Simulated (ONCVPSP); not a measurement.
## PBEsol ONCV dataset for aluminium (Al), non-relativistic all-electron reference.

Input for ONCVPSP 4.0.1:

```
# ATOM AND REFERENCE CONFIGURATION
# atsym  z   nc   nv     iexc    psfile
  Al 13.00    1    3  -116133      upf
#
#   n    l    f
    1    0    2.00
    2    0    2.00
    2    1    6.00
    3    0    2.00
#
# PSEUDOPOTENTIAL AND OPTIMIZATION
# lmax
    2
#
#   l,   rc,      ep,       ncon, nbas, qcut
    0    1.15    0.00    4    8   11.90
    1    0.90    0.00    5    9   15.30
    2    1.15    0.39    3    7    9.80
#
# LOCAL POTENTIAL
# lloc, lpopt,  rc(5),   dvloc0
    4    5    0.80    6.00
#
# VANDERBILT-KLEINMAN-BYLANDER PROJECTORs
# l, nproj, debl
    0    2    2.30
    1    1    2.80
    2    2    0.70
#
# MODEL CORE CHARGE
# icmod, fcfact, rcfact
    0    0.00    0.00
#
# LOG DERIVATIVE ANALYSIS
# epsh1, epsh2, depsh
   -6.00    5.00    0.04
#
# OUTPUT GRID
# rlmax, drl
    6.00    0.01
#
# TEST CONFIGURATIONS
# ncnf
    4
# nvcnf
#   n    l    f
    4
    2    0    2.00
    2    1    6.00
    3    0    2.00
    3    1    1.00
#
    3
    2    0    2.00
    2    1    6.00
    3    0    1.00
#
    3
    2    0    2.00
    2    1    6.00
    3    0    0.00
#
    4
    2    0    2.00
    2    1    5.00
    3    0    2.00
    3    1    1.00
#
```

Command:

```bash
oncvpspnr.x < Al.dat > Al.out
```

Output (shortened: citation, most of the input echo, consistency checks and plot data are left out):

```
ONCVPSP  (Optimized Norm-Conservinng Vanderbilt PSeudopotential)
scalar-relativistic version 4.0.1

#   n    l    f        energy (Ha)
    1    0    2.00    -5.5596981E+01
    2    0    2.00    -4.2532750E+00
    2    1    6.00    -2.8637740E+00
    3    0    2.00    -5.4200050E-01

Reference configufation results
  iterations    26
  all-electron total energy (Ha)   -2.41527291D+02

Begin loop to  construct optimized pseudo wave functions
and semi-local pseudopoentials for all angular momenta

Calculating optimized projector #   1

 for l=   0

    Fraction of norm inside rc  0.951601
    Optimizing pswf for qcut=  11.89 a_B^-1,  ecut=  70.72 Ha
    Residual kinetic energy error=  1.77D-08 Ha

    Energy error per electron        Cutoff
         Ha          eV             Ha
         0.01000     0.27211       19.63
         0.00100     0.02721       25.84
         0.00010     0.00272       31.03
         0.00001     0.00027       42.31

Calculating optimized projector #   2

 for l=   0

    Fraction of norm inside rc  0.051959
    Optimizing pswf for qcut=  11.89 a_B^-1,  ecut=  70.72 Ha
    Residual kinetic energy error=  1.21D-07 Ha

    Energy error per electron        Cutoff
         Ha          eV             Ha
         0.01000     0.27211       13.65
         0.00100     0.02721       19.65
         0.00010     0.00272       25.59
         0.00001     0.00027       48.80

Calculating optimized projector #   1

 for l=   1

    Fraction of norm inside rc  0.844095
    Optimizing pswf for qcut=  15.29 a_B^-1,  ecut= 116.92 Ha
    Residual kinetic energy error=  4.95D-05 Ha

    Energy error per electron        Cutoff
         Ha          eV             Ha
         0.01000     0.27211       82.25
         0.00100     0.02721       98.76
         0.00010     0.00272      111.92
         0.00001     0.00027      276.20

   Wellstate for l =  2  n =  3
     eigenvalue =   0.3900
     asymptotic potential =   0.8900
     half-point radius =  2.4520

   Wellstate for l =  2  n =  4
     eigenvalue =   1.0900
     asymptotic potential =   1.5900
     half-point radius =  3.5848

Calculating optimized projector #   1

 for l=   2

    Fraction of norm inside rc  0.071458
    Optimizing pswf for qcut=   9.78 a_B^-1,  ecut=  47.86 Ha
    Residual kinetic energy error=  4.43D-06 Ha

    Energy error per electron        Cutoff
         Ha          eV             Ha
         0.01000     0.27211       14.52
         0.00100     0.02721       26.08
         0.00010     0.00272       36.10
         0.00001     0.00027       44.56

Calculating optimized projector #   2

 for l=   2

    Fraction of norm inside rc  0.073564
    Optimizing pswf for qcut=   9.78 a_B^-1,  ecut=  47.86 Ha
    Residual kinetic energy error=  6.42D-06 Ha

    Energy error per electron        Cutoff
         Ha          eV             Ha
         0.01000     0.27211       16.47
         0.00100     0.02721       28.42
         0.00010     0.00272       38.21
         0.00001     0.00027       46.54

Construct Vanderbilt / Kleinmman-Bylander projectors

B matrix Hermiticity error, ll=   0
   1   2    3.5452E-09

  Orthonormal projector coefficients -2.4391E+00  1.9227E+00

B matrix Hermiticity error, ll=   2
   1   2    1.2969E-09

  Orthonormal projector coefficients -4.7542E+00 -1.0485E+00

Pseudoatom total energy  -80.332537

Diagnostic tests using Vanderbilt-Kleinman-Bylander pseudopotentials
  1 or more projectors used as specified by nproj input data

   l    rcore       rmatch      e in        delta e   norm test  slope test

   0   1.1517214   1.1866901  -4.2532750   0.0000001   1.0000000   1.0000001
   0   1.1517214   1.1866901  -0.5420005   0.0000000   1.0000000   1.0000000

   1   0.9012188   0.9285817  -2.8637740   0.0000000   1.0000000   1.0000000

   2   1.1517214   1.1866901   0.3900000  -0.0000841   0.9999973   0.9999973
   2   1.1517214   1.1866901   1.0900000  -0.0000795   0.9999961   0.9999961

 Testing for bound ghosts
   n   l    E NL Schr. Eq   E Basis Diag.   E Cutoff

   1   0       -4.253275       -4.253269    198.88
   2   0       -0.542001       -0.378526    198.88

   2   1       -2.863774       -2.862887    372.84

   3   2       -0.112601        0.333592    192.49

 Testing for highly-localized positive-energy ghosts
       l    <radius>/rc     E Basis Diag.   E Cutoff

Test configuration 0

   n   l     f        eae           eps        diff
   1   0  2.0000  -55.59698127
   2   0  2.0000   -4.25327501   -4.25327496    5.71D-08
   2   1  6.0000   -2.86377399   -2.86377399    0.00D+00
   3   0  2.0000   -0.54200050   -0.54200050    0.00D+00

    Total energies and differences
      AE_ref= -2.41527291D+02  AE_tst= -2.41527291D+02  dif=  0.00D+00
      PS_ref= -8.03325368D+01  PS_tst= -8.03325368D+01  dif=  1.28D-13
      PSP excitation error= -1.28D-13

Test configuration 1

   n   l     f        eae           eps        diff
   1   0  2.0000  -55.28507443
   2   0  2.0000   -3.94690746   -3.95039186   -3.48D-03
   2   1  6.0000   -2.55700501   -2.56096879   -3.96D-03
   3   0  2.0000   -0.28269182   -0.28405541   -1.36D-03
   3   1  1.0000   -0.09912602   -0.09796336    1.16D-03

    Total energies and differences
      AE_ref= -2.41527291D+02  AE_tst= -2.41738453D+02  dif= -2.11D-01
      PS_ref= -8.03325368D+01  PS_tst= -8.05415004D+01  dif= -2.09D-01
      PSP excitation error= -2.20D-03

Test configuration 2

   n   l     f        eae           eps        diff
   1   0  2.0000  -56.06059032
   2   0  2.0000   -4.70298040   -4.70399236   -1.01D-03
   2   1  6.0000   -3.31350943   -3.31411297   -6.04D-04
   3   0  1.0000   -0.86757068   -0.86763043   -5.98D-05

    Total energies and differences
      AE_ref= -2.41527291D+02  AE_tst= -2.40824014D+02  dif=  7.03D-01
      PS_ref= -8.03325368D+01  PS_tst= -7.96292351D+01  dif=  7.03D-01
      PSP excitation error= -2.41D-05

Test configuration 3

   n   l     f        eae           eps        diff
   1   0  2.0000  -56.58879878
   2   0  2.0000   -5.21030982   -5.21290041   -2.59D-03
   2   1  6.0000   -3.82074592   -3.82242053   -1.67D-03

    Total energies and differences
      AE_ref= -2.41527291D+02  AE_tst= -2.39791025D+02  dif=  1.74D+00
      PS_ref= -8.03325368D+01  PS_tst= -7.85961220D+01  dif=  1.74D+00
      PSP excitation error= -1.48D-04

Test configuration 4

   n   l     f        eae           eps        diff
   1   0  2.0000  -56.58659441
   2   0  2.0000   -4.91251395   -4.93315460   -2.06D-02
   2   1  5.0000   -3.55145070   -3.54970928    1.74D-03
   3   0  2.0000   -0.66658132   -0.67000287   -3.42D-03
   3   1  1.0000   -0.42318748   -0.41698178    6.21D-03

    Total energies and differences
      AE_ref= -2.41527291D+02  AE_tst= -2.38698030D+02  dif=  2.83D+00
      PS_ref= -8.03325368D+01  PS_tst= -7.74992979D+01  dif=  2.83D+00
      PSP excitation error= -3.98D-03
```

oncvpspnr.x prints “scalar-relativistic version” in its banner although the run is non-relativistic.

The run took about 2.7 s on one core of a shared server CPU.
